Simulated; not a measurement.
Gas-phase electronic energies from the program, PBE0-D4/def2-TZVP geometries. CCSD(T)/CBS adds triple-zeta CCSD(T) − MP2 to the extrapolated MP2 energy (def2 sets, frozen cores). This one scheme is used for every species. Functionals use def2-TZVPP. One conformer a species, not always the lowest.

Consider the cleavage of the B–Si bond: `C[SiH](O)BO` + `CCO` → `CCOBO` + `C[SiH2]O`.

```json
{"level": "PBE0-D4", "ΔE (eV)": "-1.73"}
{"level": "ωB97X-V", "ΔE (eV)": "-1.79"}
{"level": "PBE", "ΔE (eV)": "-1.69"}
{"level": "r2SCAN", "ΔE (eV)": "-1.83"}
{"level": "HF/def2-QZVPP", "ΔE (eV)": "-2.00"}
{"level": "SCS-MP2/def2-QZVPP", "ΔE (eV)": "-1.88"}
{"level": "HF/CBS(def2)", "ΔE (eV)": "-2.00"}
{"level": "MP2/CBS(def2)", "ΔE (eV)": "-1.87"}
```

Question: What does CCSD(T)/CBS give? (Best estimate.)

Answer: The calculation gave: -1.81 eV. The listed levels differ from it by 0.08, 0.02, 0.12, -0.02, -0.19, -0.07, -0.19, -0.06 eV.

Largest T1 diagnostic among the species: 0.013.

From PBE to PBE0 (25 % exact exchange), in def2-TZVPP and without D4, ΔE moves by −0.05 eV. In def2-TZVPP, CCSD(T) changes the Hartree–Fock value by +0.17 eV (the triples alone add +0.01 eV) and MP2 changes it by +0.11 eV.

CCSD(T)/CBS has its own doubt, a few kJ/mol and more with outer-core shells, so smaller differences from it don't rank the levels.

Wall times of runs on species here (9 to 12 atoms): PBE0-D4/def2-TZVPP single point (4 runs), 2.2 to 3 s each; PBE0-D4/def2-TZVP vibrational analysis (3 runs), 63 s to 2.6 min each. They ran on 2 to 4 threads of Arm Neoverse V1 or Arm Neoverse V2 (where recorded). Some hosts were shared with other jobs. The program was a development build.
